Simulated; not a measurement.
Computed with an electronic-structure code on PBE0-D4/def2-TZVP structures; ΔE is electronic, products minus reactants. CCSD(T)/CBS adds triple-zeta CCSD(T) − MP2 to the extrapolated MP2 energy (def2 sets, frozen cores). This one scheme is used for every species. Functionals use def2-TZVPP. HSE06 is defined as in plane-wave codes. One conformer a species, not always the lowest.

Consider the ligand exchange at a B–C bond: `C=C(F)BS` + NH₃ → `NBS` + `C=CF`.

```tsv
level	ΔE (kJ/mol)	difference from CCSD(T)/CBS
LDA (SPW92)	-89.3	-3.9
PBE0-D4	-86.6	-1.2
HSE06-D4	-86.4	-1.0
BHLYP-D4	-90.8	-5.4
PBE-QIDH	-89.7	-4.3
HSE06	-88.8	-3.4
LC-ωPBE	-96.3	-10.9
RPA@PBE/def2-TZVPP	-82.5	2.9
CCSD/def2-TZVPP	-89.1	-3.7
CCSD(T)/def2-TZVPP	-86.1	-0.7
CCSD(T)/CBS	-85.4	0
```

Largest T1 diagnostic among the species: 0.014.

In def2-TZVPP, CCSD(T) changes the Hartree–Fock value by +12.6 kJ/mol (the triples alone add +3.0 kJ/mol) and MP2 changes it by +11.7 kJ/mol. From r2SCAN to r2SCAN0 (25 % exact exchange), in def2-TZVPP and without D4, ΔE moves by −3.7 kJ/mol.

CCSD(T)/CBS has its own doubt, a few kJ/mol and more with outer-core shells, so smaller differences from it don't rank the levels.

Wall-clock times of runs on species here (4 to 9 atoms): HSE06-D4/def2-TZVPP single point, 1.1 s; PBE0-D4/def2-TZVP vibrational analysis (4 runs), 7.5 s to 2.9 min each. They ran on 2 threads of AMD EPYC 7R13 or Arm Neoverse V1 (where recorded). Some hosts were shared with other jobs. The program was a development build.
